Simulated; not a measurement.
Reaction (substitution at a C–O bond): `C[O][GeH]([F])[O]C` + `CC[NH][AlH2]` → `CC[N](C)[AlH2]` + `C[O][GeH]([OH])[F]`

Gas-phase electronic energies from the program, PBE0-D4/def2-TZVP geometries. CCSD(T)/CBS adds triple-zeta CCSD(T) − MP2 to the extrapolated MP2 energy (def2 sets, frozen cores). DFT in def2-TZVPP. B3LYP here is the variant with VWN-RPA as its local correlation; programs differ in this. For Ge outer-core shells are correlated without core-valence functions, which leaves a few kJ/mol of doubt a bond. Scalar relativity is left out up to krypton. One conformer a species, not always the lowest.

```csv
level,ΔE (kcal/mol)
PBE-D4,-6.1
B3LYP,-3.3
```

(1) What does CCSD(T)/CBS give? (An estimate is asked.)

Largest T1 diagnostic among the species: 0.012.

Answers

(1) The program gave: -5.8 kcal/mol. The listed levels differ from it by -0.3, 2.5 kcal/mol.

The D4 term adds −1.2 kcal/mol with B3LYP and −0.6 kcal/mol with PBE0; it sums over pairs of atoms, weighted by their polarisabilities, and B3LYP, whose exchange is more repulsive, gets the larger term. In def2-TZVPP, CCSD(T) changes the Hartree–Fock value by −4.3 kcal/mol (the triples alone add −0.6 kcal/mol) and MP2 changes it by −5.5 kcal/mol.

CCSD(T)/CBS has its own doubt, a few kJ/mol and more with outer-core shells, so smaller differences from it don't rank the levels.

Wall-clock times of runs on species here (10 to 15 atoms): PBE-D4/def2-TZVPP single point (4 runs), 2.2 to 3.9 s each on 2 to 4 threads, plus one NVIDIA H100 GPU for one of the runs; CCSD(T)/def2-TZVPP single point (4 runs), 7 s to 10 min each on 2 to 4 threads, plus one NVIDIA H100 GPU for 2 of the runs. They ran on AMD EPYC 7R13 or Arm Neoverse V1 (where recorded). Some hosts and some GPUs were shared, and the program was a development build.
